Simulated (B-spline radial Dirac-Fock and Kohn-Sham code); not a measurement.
## Ac²⁺: input and output of one calculation

ΔSCF core binding energies without Breit or QED terms, calculated with a radial finite-basis atomic code. Keys: rel is the Hamiltonian (dirac, or spin-free x2c and nr, where L3 and M5 stand for the whole 2p and 3d shells), method is hf or an exchange,correlation pair (spin-unpolarised, also for the hole states), nuc the nuclear model, radius_factor scales its radius, rmax is the box in bohr, h the logarithmic mesh step, order the B-spline order, points the quadrature points per cell, c_factor scales the speed of light, and damp, ndamp, maxit and tol steer the iteration. The run stops when the commutator error falls below 10·tol·max(1, Z/10), or the numerical noise floor, and the energy has settled to about 1e-8 Ha; the virial ratio is −V/T.

Input (task.json):

```json
{"items": [{"Z": 89, "q": 2, "cfg": [[1, 0, 2], [2, 0, 2], [2, 1, 6], [3, 0, 2], [3, 1, 6], [3, 2, 10], [4, 0, 2], [4, 1, 6], [4, 2, 10], [4, 3, 14], [5, 0, 2], [5, 1, 6], [5, 2, 10], [6, 0, 2], [6, 1, 6], [7, 0, 1]], "A": 227, "rrms": 5.6697, "do": "settings", "holes": ["K", "L3", "M5"],
  "settings": [{"rel": "dirac", "method": "hf", "nuc": "fermi", "radius_factor": 1.0, "rmax": 45.0, "h": 0.3, "order": 8, "points": 10, "c_factor": 0.3243, "maxit": 74, "damp": 0.5, "ndamp": 3, "tol": 1e-08}]}]}
```

Command: `python xray2_run.py task.json out`

Ground-state iterations:

```
iter   energy (Ha)        error
   1   -30928.63565297  6.61e+01
   2   -31310.41577436  3.70e+01
   3   -32652.69073675  9.22e+00
   4   -32699.81515922  3.16e+00
   5   -32705.39752389  1.19e+00
   6   -32706.90014566  1.68e-01
   7   -32707.11518716  3.70e-02
   8   -32707.13002718  2.01e-03
   9   -32707.13006982  7.39e-04
  10   -32707.13007627  6.73e-05
  11   -32707.13007631  5.25e-06
  12   -32707.13007631  3.38e-07
```

The ground state converged in 12 iterations, with total energy -32707.13008 Ha, virial ratio 1.23427 and highest orbital energy -11.68 eV. ΔSCF binding energies: K (1s) 37512.6 eV, L3 (2p3/2) 23861.6 eV, M5 (3d5/2) 2605.8 eV.

Question: One setting is unsound. Which, and why?

Answer: c_factor makes c so small that Zα exceeds 1, so any numbers that come out have no meaning. With the default settings (Dirac Hartree-Fock): The ground state converged in 10 iterations, with total energy -25761.70739 Ha, virial ratio 1.83176 and highest orbital energy -16.68 eV. ΔSCF binding energies: K (1s) 107429.5 eV, L3 (2p3/2) 15944.7 eV, M5 (3d5/2) 3248.4 eV.
